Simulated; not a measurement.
Results of a calculation; reference values are marked as such.
Sg II, 105 electrons, occupied as [Rn] 5f14 6d3 7s2.

Code: a radial shooting solver on a logarithmic mesh with Libxc functionals. Model: scalar-relativistic Kohn-Sham, PBE, spin-unpolarised, spherical densities, finite nucleus; Fermi nuclear charge, rms radius 5.97 fm (estimated from 0.836 A^(1/3) + 0.57 fm); hard spherical wall at 15 bohr.

Energy parts (eV):
total: -1100812.57
kinetic: 1394559.52
electron-nucleus: -2877018.65
Hartree: 398350.93
exchange-correlation: -16704.38

Orbitals (lengths in bohr, moments of r in powers of bohr; r(90%) holds 90 % of the orbital's charge):
orbital  occ.  eigenvalue (eV)   <1/r>  r(90%)
1s          2        -165709.8   163.2  0.0205
2s          2        -32853.95   38.56  0.0718
2p          6        -25611.62   29.09  0.0734
3s          2        -8667.475   13.93   0.174
3p          6        -6717.217   11.35   0.189
3d         10        -5389.027   10.31   0.179
4s          2        -2397.520   6.108   0.362
4p          6        -1764.688   5.115   0.403
4d         10        -1258.504   4.597   0.425
4f         14        -767.0479   4.250   0.421
5s          2        -588.0003   2.864   0.712
5p          6        -381.2756   2.389   0.821
5d         10        -202.5172   2.023   0.957
5f         14         -38.9525   1.522    1.33
6s          2         -99.7716   1.245    1.53
6p          6         -49.4120  0.9525    1.96
6d          3         -11.8420  0.5936    3.31
7s          2         -14.1894  0.4507    4.03
7p          0          -6.8592  0.3103    5.84

The highest occupied level is 6d at -11.842 eV. The pressure on the wall is 5.29e-08 GPa. Summed over all electrons, <r^2> = 72.27 bohr^2, which gives a Langevin (diamagnetic) susceptibility term of -57.2 x 10^-6 cm^3/mol.

Cost: the run behind this needed 0.19 s (wall time) on one thread (processor not recorded).
